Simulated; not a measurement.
Computed order of ionisation of rhodium. At each step one electron was removed from each of the four highest sub-shells of the ion before, moves of one valence electron (up to charge 6) and the configuration listed by NIST were tried, and the lowest configuration was kept. Code: a radial shooting solver on a logarithmic mesh with Libxc functionals. Model: scalar-relativistic Kohn-Sham, r2SCAN, spin-polarised, spherical densities, finite nucleus; meta-GGA in the generalised Kohn-Sham scheme; Fermi nuclear charge, rms radius of each element as measured or else 0.836 A^(1/3) + 0.57 fm. Open shells are filled with parallel spins first.

\begin{tabular}{lrrrrrr}
species & lowest configuration found & NIST configuration & margin to the next tried (eV) & IE (eV) & NIST IE (eV) & kind \\ \hline
Rh & [Kr] 4d8 5s1 & same & 0.069 & 7.740 & 7.459 & exp. \\
Rh+ & [Kr] 4d8 & same & 1.973 & 18.239 & 18.080 & semi-emp. \\
Rh2+ & [Kr] 4d7 & same & 4.434 & 30.428 & 31.060 & semi-emp. \\
Rh3+ & [Kr] 4d6 & same & 7.022 & 43.719 & 42 & theory \\
Rh4+ & [Kr] 4d5 & same & 16.832 & 64.810 & 63 & theory \\
Rh5+ & [Kr] 4d4 & same & 21.215 & 81.186 & 80 & theory \\
Rh6+ & [Kr] 4d3 & same & 25.727 & 98.346 & 97 & theory \\
Rh7+ & [Kr] 4d2 & same & 48.193 & 116.18 & 115 & theory \\
Rh8+ & [Kr] 4d1 & same & 50.607 & 134.56 & 135 & theory \\
Rh9+ & [Kr] & same & 53.296 & 209.71 & 207.51 & semi-emp. \\
Rh10+ & [Ar] 3d10 4s2 4p5 & same & 36.544 & 231.08 & 228 & theory \\
Rh11+ & [Ar] 3d10 4s2 4p4 & same & 37.027 & 252.13 & 252 & theory \\
Rh12+ & [Ar] 3d10 4s2 4p3 & same & 37.421 & 282.80 & 277 & theory \\
Rh13+ & [Ar] 3d10 4s2 4p2 & same & 27.161 & 305.81 & 306 & theory \\
\end{tabular}

Reference values: NIST Atomic Spectra Database (exp. = measured, semi-emp. = semi-empirical, theory = theoretical value adopted there). Open shells are spherical and high-spin; term and fine-structure splittings are not resolved.

Run times: 15 timed runs behind this took 0.2 to 5.5 s of wall time each (median 0.22 s), on one thread (processor not recorded).
